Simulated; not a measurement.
Consider the silylene formation by 1,1-elimination: `O[SiH2]C[SiH2]F` → `C[SiH2]F` + `O[SiH]`.

Computed with an electronic-structure code on PBE0-D4/def2-TZVP structures; ΔE is electronic, products minus reactants. CCSD(T)/CBS is the MP2 limit (def2-TZVPP, def2-QZVPP) plus CCSD(T) − MP2 in def2-TZVPP, frozen cores. This one scheme is used for every species. DFT in def2-TZVPP. B3LYP here is the variant with VWN-RPA as its local correlation; programs differ in this. One conformer a species, not always the lowest.

CCSD(T)/CBS gives +192.0 kJ/mol.

(1) Another level gave +182.0 kJ/mol. Which?
A. PBE0/def2-TZVPP
B. PBE/def2-TZVPP
C. PBE0-D4/def2-TZVPP
D. B3LYP-D4/def2-TZVPP

Largest T1 diagnostic among the species: 0.016.

## Answers

(1) D. B3LYP-D4 182.0, PBE0 190.7, PBE0-D4 199.4, PBE 174.3 kJ/mol.

The D4 term adds +15.8 kJ/mol with B3LYP and +8.7 kJ/mol with PBE0; it sums over pairs of atoms, weighted by their polarisabilities, and B3LYP, whose exchange is more repulsive, gets the larger term. In def2-TZVPP, CCSD(T) changes the Hartree–Fock value by +5.5 kJ/mol (the triples alone add +1.7 kJ/mol) and MP2 changes it by +22.6 kJ/mol. From PBE to PBE0 (25 % exact exchange), in def2-TZVPP and without D4, ΔE moves by +16.4 kJ/mol.

CCSD(T)/CBS has its own doubt, a few kJ/mol and more with outer-core shells, so smaller differences from it don't rank the levels.

Wall-clock times of runs on species here (4 to 12 atoms): CCSD(T)/def2-TZVPP single point (3 runs), 1 s to 3.4 min each on 2 to 4 threads, plus one NVIDIA H100 GPU for one of the runs; PBE0-D4/def2-TZVP vibrational analysis (2 runs), 6 to 59 s each on 2 to 4 threads. They ran on various AMD EPYC and Arm Neoverse processors. The hosts and some GPUs were shared with other jobs. The program was a development build.
